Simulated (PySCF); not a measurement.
# MP2, SCS-MP2 and SOS-MP2 from spin components

System: H₈N₃Si₃, charge +1, singlet, at a GFN2-xTB geometry (a state made from the parent by changing its charge). Level: MP2/6-31G (PySCF). Sums are taken with unrounded values, so a last digit can differ.

PySCF was given this input:
```python
from pyscf import gto, scf, mp

mol = gto.M(
    atom='''
N     0.62299801   -1.54036233    0.08250806
Si    1.73964170   -0.32533015   -0.18897763
N     1.11405294    1.22550422   -0.16891072
Si   -0.60285170    1.73300251    0.00928528
N    -1.49639650    0.25526403   -0.12757313
Si   -1.16019011   -1.39605226    0.27350873
H     0.95028882   -2.49475643    0.13332461
H     3.13092010   -0.59443914   -0.43434845
H     1.74763573    2.00385493   -0.28412092
H    -0.88752388    2.57630217   -1.14445312
H    -0.67403132    2.35717295    1.32784228
H    -2.47003439    0.41044644   -0.34095973
H    -1.73856370   -2.26547213   -0.74299525
H    -1.41567068   -1.73863140    1.67011209
''',
    basis='6-31g',
    charge=1,
    verbose=3,
)

mf = scf.RHF(mol)
mf.kernel()

pt = mp.MP2(mf, frozen=18)
pt.kernel()
print('E(MP2) = %.10f' % pt.e_tot)
```

It gave an SCF energy of -1034.462595 Eh, a same-spin correlation energy of -0.106682 Eh and an opposite-spin one of -0.364375 Eh.

Work out the MP2, SCS-MP2 (6/5 and 1/3) and SOS-MP2 (1.3 and 0) correlation and total energies.

MP2: -0.364375 + (-0.106682) = -0.471057 Eh, total -1034.933652 Eh, as the program printed. SCS-MP2: 1.2 × (-0.364375) + (-0.106682)/3 = -0.472811 Eh, total -1034.935406 Eh. SOS-MP2: 1.3 × (-0.364375) = -0.473687 Eh, total -1034.936282 Eh. Opposite spins carry 77 % of the MP2 correlation; same-spin pairs are already kept apart by exchange.
